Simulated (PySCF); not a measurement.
Two species compared at the same levels of theory.

First species: C₇H₈Cl₂F₂.
SMILES: `F/C=C1\[C@@H](CF)C[C@H]1C(Cl)Cl`

Second species: C5H13PS2.
SMILES with atom numbers: `[CH3:1][CH2:2][CH2:3][P@H:4](=[S:5])[CH2:6][S:7][CH3:8]` (hydrogens: H9, H10, H11 on C1; H12, H13 on C2; H14, H15 on C3; H16 on P4; H17, H18 on C6; H19, H20, H21 on C8)

Cartesian coordinates in Å at the GFN2-xTB level; atoms count from 1:
```xyz
21
C5H13PS2 angstrom
C     -2.5062    1.2347   -0.3982
C     -2.5135   -0.0905    0.3486
C     -1.1114   -0.4881    0.7945
P      0.0168   -0.6723   -0.6435
S     -0.6049   -1.7384   -2.1267
C      1.5827   -1.2745    0.1275
S      2.4113    0.0137    1.1116
C      3.3908    0.7717   -0.2124
H     -3.5203    1.5428   -0.6401
H     -2.0409    2.0151    0.2017
H     -1.9531    1.1291   -1.3331
H     -3.1617   -0.0254    1.2253
H     -2.9093   -0.8695   -0.3085
H     -1.1336   -1.4638    1.2943
H     -0.6824    0.2466    1.4811
H      0.3699    0.6509   -0.9292
H      1.3431   -2.1080    0.7922
H      2.2650   -1.6321   -0.6467
H      3.8456    1.6653    0.2021
H      2.7422    1.0344   -1.0447
H      4.1612    0.0753   -0.5337
```

Levels: PBE0/pcSseg-1 for dipole moment, HOMO energy, LUMO energy and HOMO–LUMO gap; GFN2-xTB for rotational constant A and rotational constant C. Geometries: GFN2-xTB. All species are isolated and taken at one optimised geometry, non-relativistic unless stated. Electronic properties by PySCF.

The conformers computed, where there is a choice (atom-mapped SMILES and torsion angles):
- `[F:1]/[CH:2]=[C:3]1\[C@@H:4]([CH2:5][F:6])[CH2:7][C@H:8]1[CH:9]([Cl:10])[Cl:11]`: C3–C4–C5–F6 175°, C7–C8–C9–Cl10 57°
- `[CH3:1][CH2:2][CH2:3][P@H:4](=[S:5])[CH2:6][S:7][CH3:8]`: C1–C2–C3–P4 -60°, C2–C3–P4–S5 -49°, C3–P4–C6–S7 -70°, P4–C6–S7–C8 -88°

```tsv
property	column X	column Y
dipole moment	2.39 D	3.35 D
HOMO energy	-7.48 eV	-6.45 eV
LUMO energy	-0.35 eV	0.48 eV
HOMO–LUMO gap	7.13 eV	6.93 eV
rotational constant A	1.131 GHz	1.575 GHz
rotational constant C	0.466 GHz	0.569 GHz
```

Question: Which column belongs to which species?

Answer: Column X is the first species and column Y the second. The first has 19 atoms and 102 electrons, the second 21 and 90.

Question: How does each property change from the first species to the second?

Answer: dipole moment +0.96 D; HOMO energy +1.03 eV; LUMO energy +0.83 eV; HOMO–LUMO gap -0.20 eV; rotational constant A +0.444 GHz; rotational constant C +0.103 GHz.

On the first: The dipole matches unit charges of opposite sign 0.50 Å apart (1 e·Å = 4.8032 D).

On the second: In atomic units the dipole is 1.32 e·bohr (1 au = 2.5417 D).

Run times: of two timed runs behind this (PBE0/pcSseg-1 NMR shielding; inputs of 19 to 21 atoms), the shorter needed 46 s of wall time and the longer 47 s, on one thread of Intel Xeon Platinum 8488C (where recorded). Some hosts were shared with other jobs, which can slow a run.
